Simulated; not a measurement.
C3H13NSi, closed shell: at a first-order saddle point.

Input (in.yaml):

```yaml
crystal:
  periodic: [false, false, false]
  atoms:
    - {symbol: Si, position_ang: [-1.386835, 0.138628, 0.275002]}
    - {symbol: C, position_ang: [-0.004898, -0.880035, 1.954439]}
    - {symbol: H, position_ang: [-1.680786, 1.076122, 1.385949]}
    - {symbol: H, position_ang: [-2.005773, 0.877799, -0.900570]}
    - {symbol: H, position_ang: [-2.091358, -1.163293, 0.214345]}
    - {symbol: H, position_ang: [0.481339, -0.431989, 0.546414]}
    - {symbol: N, position_ang: [0.321475, 0.118280, -0.481879]}
    - {symbol: C, position_ang: [0.952238, 1.428632, -0.556360]}
    - {symbol: C, position_ang: [0.447417, -0.673955, -1.696545]}
    - {symbol: H, position_ang: [-0.930928, -1.222758, 2.425132]}
    - {symbol: H, position_ang: [0.451978, -0.153908, 2.637957]}
    - {symbol: H, position_ang: [0.653106, -1.760680, 1.921364]}
    - {symbol: H, position_ang: [1.992027, 1.328971, -0.877923]}
    - {symbol: H, position_ang: [0.934997, 1.890612, 0.433267]}
    - {symbol: H, position_ang: [0.424444, 2.080428, -1.258595]}
    - {symbol: H, position_ang: [-0.132545, -0.235011, -2.513392]}
    - {symbol: H, position_ang: [0.078151, -1.683868, -1.509179]}
    - {symbol: H, position_ang: [1.495750, -0.734074, -1.999525]}
basis:
  gaussian: {orbitals: def2-TZVPP}
hamiltonian: {xc: {name: B3LYP}, dispersion: d4}
```

Command:

```bash
dft run in.yaml --threads 4 --pin off --events-out ev --progress --plain --max-ram 46080MiB --backend cuda --devices 0, --max-vram 37GiB
```

The run's output:

```
Functional definition: B3LYP
  name "B3LYP"
  cite "Stephens, Devlin, Chabalowski & Frisch, J. Phys. Chem. 98, 11623 (1994) doi:10.1021/j100096a001"
  cite "Becke, Phys. Rev. A 38, 3098 (1988) doi:10.1103/PhysRevA.38.3098"
  cite "Lee, Yang & Parr, Phys. Rev. B 37, 785 (1988) doi:10.1103/PhysRevB.37.785"
  cite "Vosko, Wilk & Nusair, Can. J. Phys. 58, 1200 (1980) doi:10.1139/p80-159"
  parameter a0 = 0.2
  parameter ax = 0.72
  parameter ac = 0.81
  exchange = (1 - a0 - ax)*slater_x + ax*b88_x + a0*exact_x
  correlation = (1 - ac)*vwn_rpa_c + ac*lyp_c
1753 factors; their error is unknown
mean field evaluation 1: about -12677.9237 eV, gradient 7.8e1 eV
mean field evaluation 2: about -12664.8877 eV, gradient 1.0e2 eV
mean field evaluation 4: about -12691.4549 eV, gradient 7.9e0 eV
mean field evaluation 8: about -12691.5688 eV, gradient 1.4e-1 eV
mean field evaluation 16: about -12691.5597 eV, gradient 4.6e-4 eV
mean field -12691.55967343 eV, -466.4062153506 hartree, gradient 7.7e-5 eV, S^2 0.000000; 0 other end points of the search recorded, 0 dependent functions left out
reference -12691.56000396 eV, -466.4062274971 hartree; 26, 26 occupied and 322, 322 virtual orbitals, 1753 factors
Total energy: -12692.19054322 eV, -466.4293993876 hartree
```

The lines “mean field evaluation” count trial sets of orbitals through the whole run, from several starts and some on an approximate energy, so they need not fall steadily or lie above the final value.

Hardware: 4 CPU threads of an AMD EPYC 7R13 and a share of one NVIDIA H100, shared host. Wall time 2.6 s; peak host memory 0.88 GiB.
